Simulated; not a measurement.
The numbers below are computed, except where a source is named.
Effect of the nuclear size on the californium ion Cf+, [Rn] 5f10 7s1. Level of theory: Dirac Kohn-Sham, BLYP, spin-unpolarised, spherical densities, finite nucleus; open shells fill j = l - 1/2 first; Fermi nuclear charge, rms radius 5.84 fm (a radial shooting solver on a logarithmic mesh with Libxc functionals). The rms radius is varied about that value; shifts are against it.

rms radius (fm)  total energy shift (eV)  density at nucleus (e/bohr^3)  1s1/2 shift (meV)  2s1/2 shift (meV)  5p1/2 shift (meV)  6s1/2 shift (meV)  6p1/2 shift (meV)  7s1/2 shift (meV)  7p1/2 (empty) shift (meV)
5.1949                              -137                      1.111e+07             -51900              -9350              -13.3              -31.9              -1.19              -2.82                      0.337
5.2942                              -116                      1.097e+07             -44100              -7940              -11.3              -27.1              -1.01              -2.39                      0.286
5.8435                                 0                      1.028e+07              0.000              0.000              0.000              0.000              0.000              0.000                      0.000
6.2818                              95.5                      9.801e+06              36200               6520               9.36               22.3              0.840               1.97                     -0.234
6.6616                               180                      9.427e+06              68300              12300               17.7               42.0               1.59               3.71                     -0.441

Slopes of the eigenvalues against <r^2> in GHz/fm^2, as finite differences over the two radii next to the reference (eigenvalue slopes, not the field-shift constants of lines): 1s1/2 1700000, 2s1/2 306000, 5p1/2 438, 6s1/2 1040, 6p1/2 39.2, 7s1/2 92.2, 7p1/2 (empty) -11.0.

Time and hardware: 5 timed runs behind this took 0.23 s of wall time each, on one thread (processor not recorded).
